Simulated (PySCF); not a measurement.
Orbital gap (eV) of eight halogen compounds: PBE beside ωB97X, computed with PySCF for isolated molecules in the bases named; differences from unrounded values. The eight are the first of their class met in an unordered collection, after screening for sound electronic states; none was chosen by its value. Each molecule has one DFT geometry for both levels.

| molecule | basis | ωB97X | PBE | difference |
|---|---|---|---|---|
| C5H3Br, SMILES C(C(=C=C)Br)#C | def2-TZVP | 9.89 | 3.54 | -6.35 |
| 2-bromoprop-1-ene (C3H5Br), SMILES C=C(C)Br | def2-TZVP | 11.54 | 4.92 | -6.62 |
| C₄H₇Cl, SMILES C/C=C(\C)Cl | def2-TZVP | 11.61 | 4.97 | -6.64 |
| 1-chloro-1-fluorocyclobutane (C4H6ClF), SMILES C1CCC1(F)Cl | def2-TZVP | 13.62 | 6.40 | -7.22 |
| C5H5Cl, SMILES C=C(Cl)C#CC | def2-TZVP | 10.03 | 3.81 | -6.22 |
| dibromo(difluoro)methane (CBr2F2), SMILES FC(Br)(Br)F | def2-TZVP | 11.27 | 4.39 | -6.88 |
| C2H5FSe, SMILES CC[Se]F | def2-TZVP | 9.52 | 2.61 | -6.91 |
| C₅H₇F, SMILES C[C@H]1C=C(F)C1 | def2-TZVP | 12.12 | 5.39 | -6.73 |

PBE lies below ωB97X in 8 and above it in 0 of the eight; the mean signed difference is -6.70 and the largest -7.22 eV.
